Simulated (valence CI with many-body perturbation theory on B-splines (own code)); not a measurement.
Level structure of Rg²⁹⁺

Calculated by valence CI with perturbative core correlation (CI+MBPT): four valence electrons over a frozen Dirac-Fock core [Xe] 4f14 5d10, radial functions for each j: 7 s, 7 p, 7 d, 7 f, 4 g, 2 h, with the one-electron correlation potential Σ1, the two-electron term Σ2, the three-electron term Σ3, Breit, model QED; selected CI, second order for the rest, scaled by the run's own slope (own B-spline code, finite nucleus).

The last digits are not significant, and no measured levels were compared; by estimate large intervals hold to a few tenths of a per cent, small ones and those within an open d or f shell to about a per cent. The start configuration was taken from a lighter ion of the sequence.

Levels 91 to 135 of 197, with energies above the lowest level, (5f5/2^4) J=4. "Leading %" is the weight of the configuration and term that name the level; weights of strongly mixed levels are sums over their largest components and can fall short. In the jj column 3d3/2^4 stands for four electrons in 3d with j = 3/2.

| No. | Configuration | Term | J | E (cm⁻¹) | Leading % | g | Leading jj |
| --- | --- | --- | --- | --- | --- | --- | --- |
| 91 | 5f⁴ | ³K | 7 | 182670 | 52 | 1.054 | 5f5/2 5f7/2^3 (53 %) |
| 92 | 5f³6s | ⁵F° | 4 | 183430 | 32 | 1.234 | 5f5/2 5f7/2^2 6s (75 %) |
| 93 | 5f³6s | ⁵I° | 8 | 185350 | 50 | 1.129 | 5f5/2 5f7/2^2 6s (74 %) |
| 94 | 5f⁴ | ³F | 3 | 187170 | 39 | 1.063 | 5f5/2^2 5f7/2^2 (80 %) |
| 95 | 5f²6s² | ³H | 5 | 187290 | 41 | 1.054 | 5f5/2 5f7/2 6s^2 (41 %) |
| 96 | 5f⁴ | ⁵I | 8 | 187450 | 43 | 1.089 | 5f5/2 5f7/2^3 (86 %) |
| 97 | 5f³6s | ⁵D° | 4 | 188550 | 45 | 1.269 | 5f5/2 5f7/2^2 6s (60 %) |
| 98 | 5f²6s² | ³H | 5 | 189450 | 43 | 1.024 | 5f5/2^2 5f7/2^2 (48 %) |
| 99 | 5f³6s | ³H° | 6 | 189910 | 47 | 1.132 | 5f5/2 5f7/2^2 6s (95 %) |
| 100 | 5f⁴ | ¹I | 6 | 190310 | 39 | 1.047 | 5f5/2^2 5f7/2^2 (86 %) |
| 101 | 5f⁴ | ³G | 4 | 190460 | 30 | 1.058 | 5f5/2^2 5f7/2^2 (68 %) |
| 102 | 5f³6s | ³D° | 2 | 190570 | 33 | 1.415 | 5f5/2 5f7/2^2 6s (91 %) |
| 103 | 5f²6s² | ³P | 0 | 191480 | 54 |  | 5f5/2^2 6s^2 (66 %) |
| 104 | 5f³6s | ³G° | 3 | 191790 | 29 | 1.095 | 5f5/2 5f7/2^2 6s (95 %) |
| 105 | 5f⁴ | ³P | 2 | 194340 | 40 | 1.181 | 5f5/2^2 5f7/2^2 (76 %) |
| 106 | 5f³6s | ³G° | 4 | 195610 | 36 | 1.051 | 5f5/2 5f7/2^2 6s (90 %) |
| 107 | 5f⁴ | ³P | 1 | 195660 | 52 | 1.146 | 5f5/2^2 5f7/2^2 (73 %) |
| 108 | 5f³6s | ¹H° | 5 | 196460 | 31 | 1.071 | 5f5/2 5f7/2^2 6s (92 %) |
| 109 | 5f²6s² | ³F | 3 | 197310 | 78 | 1.068 | 5f5/2 5f7/2 6s^2 (78 %) |
| 110 | 5f²6s² | ³F | 4 | 197920 | 33 | 1.060 | 5f5/2 5f7/2 6s^2 (74 %) |
| 111 | 5f³6s | ³I° | 7 | 198190 | 47 | 1.023 | 5f5/2 5f7/2^2 6s (95 %) |
| 112 | 5f³6s | ³S° | 1 | 199050 | 36 | 1.158 | 5f5/2 5f7/2^2 6s (97 %) |
| 113 | 5f⁴ | ³G | 4 | 199230 | 46 | 1.028 | 5f5/2 5f7/2^3 (74 %) |
| 114 | 5f³6s | ³D° | 3 | 201570 | 35 | 1.187 | 5f5/2 5f7/2^2 6s (67 %) |
| 115 | 5f⁴ | ³F | 2 | 201570 | 39 | 1.185 | 5f5/2 5f7/2^3 (78 %) |
| 116 | 5f³6s | ¹H° | 5 | 202830 | 36 | 1.115 | 5f5/2 5f7/2^2 6s (83 %) |
| 117 | 5f³6s | ³P° | 0 | 202870 | 69 |  | 5f5/2 5f7/2^2 6s (100 %) |
| 118 | 5f⁴ | ³L | 9 | 203710 | 72 | 1.080 | 5f5/2 5f7/2^3 (100 %) |
| 119 | 5f⁴ | ³D | 1 | 203960 | 54 | 0.791 | 5f5/2 5f7/2^3 (88 %) |
| 120 | 5f⁴ | ³H | 6 | 204300 | 53 | 1.123 | 5f5/2 5f7/2^3 (76 %) |
| 121 | 5f³6s | ³I° | 6 | 204870 | 36 | 1.153 | 5f5/2 5f7/2^2 6s (94 %) |
| 122 | 5f⁴ | ³I | 5 | 205140 | 28 | 1.086 | 5f5/2 5f7/2^3 (83 %) |
| 123 | 5f⁴ | ³F | 3 | 205460 | 39 | 1.187 | 5f5/2 5f7/2^3 (87 %) |
| 124 | 5f³6s | ³D° | 3 | 207140 | 43 | 1.102 | 5f5/2 5f7/2^2 6s (50 %) |
| 125 | 5f³6s | ¹D° | 2 | 209560 | 43 | 1.062 | 5f5/2 5f7/2^2 6s (94 %) |
| 126 | 5f³6s | ³G° | 4 | 209980 | 35 | 1.030 | 5f5/2 5f7/2^2 6s (93 %) |
| 127 | 5f³6s | ¹P° | 1 | 210860 | 25 | 1.164 | 5f5/2 5f7/2^2 6s (97 %) |
| 128 | 5f³6s | ³I° | 7 | 211350 | 83 | 1.118 | 5f5/2 5f7/2^2 6s (99 %) |
| 129 | 5f⁴ | ³H | 4 | 211710 | 26 | 1.094 | 5f5/2 5f7/2^3 (50 %) |
| 130 | 5f³6s | ³L° | 9 | 213870 | 100 | 1.108 | 5f5/2 5f7/2^2 6s (100 %) |
| 131 | 5f³6s | ⁵D° | 2 | 214080 | 35 | 1.185 | 5f5/2 5f7/2^2 6s (96 %) |
| 132 | 5f²6s² | ³P | 2 | 214300 | 24 | 1.132 | 5f5/2 5f7/2 6s^2 (48 %) |
| 133 | 5f²6s² | ¹I | 6 | 214620 | 38 | 1.072 | 5f5/2 5f7/2 6s^2 (58 %) |
| 134 | 5f⁴ | ³I | 7 | 215940 | 49 | 1.061 | 5f5/2 5f7/2^3 (97 %) |
| 135 | 5f³6s | ³G° | 5 | 217220 | 36 | 1.023 | 5f5/2 5f7/2^2 6s (98 %) |

Where two levels of one J and parity lie close, their mixing, g and order are uncertain.

Timing: the run behind this took 3.7 min of wall time on one thread of Intel Xeon at 2.3 GHz. The host was shared, so the time is rough.
